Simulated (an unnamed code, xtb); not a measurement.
## Relative energy of two isomers of C6H5NP2

We compare I, `CC1=CP=CP=C1C#N`, a singlet, with II, `CC1=PC=C(C#N)C=P1`, a singlet. Both are isolated molecules in the gas phase, relaxed with r2SCAN-D4/def2-SVP.

I (Å):

```yaml
atoms:
  - { symbol: C, position_ang: [0.2068, -0.8917, 1.6559] }
  - { symbol: C, position_ang: [-0.8544, 0.1589, 1.4574] }
  - { symbol: C, position_ang: [-1.9751, 0.1625, 2.2966] }
  - { symbol: C, position_ang: [-3.0359, 2.3280, 1.0414] }
  - { symbol: C, position_ang: [-0.6694, 1.1096, 0.4173] }
  - { symbol: C, position_ang: [0.5174, 0.9986, -0.3697] }
  - { symbol: N, position_ang: [1.4860, 0.9121, -1.0160] }
  - { symbol: P, position_ang: [-3.3578, 1.2180, 2.3356] }
  - { symbol: P, position_ang: [-1.7149, 2.4475, -0.0649] }
  - { symbol: H, position_ang: [0.3420, -1.4889, 0.7397] }
  - { symbol: H, position_ang: [-0.0477, -1.5672, 2.4832] }
  - { symbol: H, position_ang: [1.1832, -0.4260, 1.8664] }
  - { symbol: H, position_ang: [-1.9977, -0.6255, 3.0605] }
  - { symbol: H, position_ang: [-3.8076, 3.0969, 0.8927] }
```

II (Å):

```xyz
14

C    -1.3728   -2.2721    1.6080
C    -1.1845   -0.7856    1.3972
C    -0.8229    1.8010    2.2898
C    -0.7185    2.2608    0.9655
C    -0.5002    3.6686    0.7659
C    -0.8200    1.4506   -0.1788
N    -0.3223    4.8090    0.6040
P    -1.0874    0.1799    2.8547
P    -1.0838   -0.2636   -0.2711
H    -1.9172   -2.7382    0.7719
H    -1.9141   -2.4875    2.5425
H    -0.3931   -2.7770    1.6776
H    -0.7344    2.5572    3.0786
H    -0.7293    1.9577   -1.1466
```

Estimate E(II) − E(I) at the level CCSD(T)/def2-SVP + ΔMP2/def2-TZVPP.

Calculated at CCSD(T)/def2-SVP + ΔMP2/def2-TZVPP: E(II) − E(I) = +0.174 eV, so structure I lies lower.

The same difference at several levels:

```
                             level            geometry  E(II) − E(I) (eV)  departure from the last row (eV)  job, with rough time for the two
                          GFN2-xTB            GFN2-xTB              +0.197                            +0.023                      optimisation
                         HF/STO-3G            GFN2-xTB              +0.232                            +0.058              single point, 0.58 s
      r2SCAN-D4/def2-SVP//GFN2-xTB            GFN2-xTB              +0.180                            +0.006               single point, 5.3 s
                r2SCAN-D4/def2-SVP  r2SCAN-D4/def2-SVP              +0.181                            +0.007                optimisation, 42 s
                       HF/def2-SVP  r2SCAN-D4/def2-SVP              +0.166                            −0.008           part of the CCSD(T) run
                      MP2/def2-SVP  r2SCAN-D4/def2-SVP              +0.127                            −0.048           part of the CCSD(T) run
                  CCSD(T)/def2-SVP  r2SCAN-D4/def2-SVP              +0.149                            −0.025                      single point
CCSD(T)/def2-SVP + ΔMP2/def2-TZVPP  r2SCAN-D4/def2-SVP              +0.174                                               single point, 2.3 min
```

As drawn, both hold the same kinds of bond in the same numbers.

None of the levels shown reverses the order. The largest departure from CCSD(T)/def2-SVP + ΔMP2/def2-TZVPP is that of HF/STO-3G, 0.058 eV. The last row adds to CCSD(T) the change of the MP2 difference between the two basis sets, here +0.025 eV.

With thermal terms from frequencies at re-optimised GFN2-xTB minima (ideal gas, soft modes damped towards free rotors, one conformer each, 298.15 K, 1 atm): on the last row, ΔE + ΔZPE = +0.164, ΔH = +0.169, ΔG = +0.156 eV.

The correlated steps freeze 17 core orbitals. Codes used: unnamed code, xtb 6.7.1; the last row on 4 threads of Arm Neoverse V1 on a shared host.
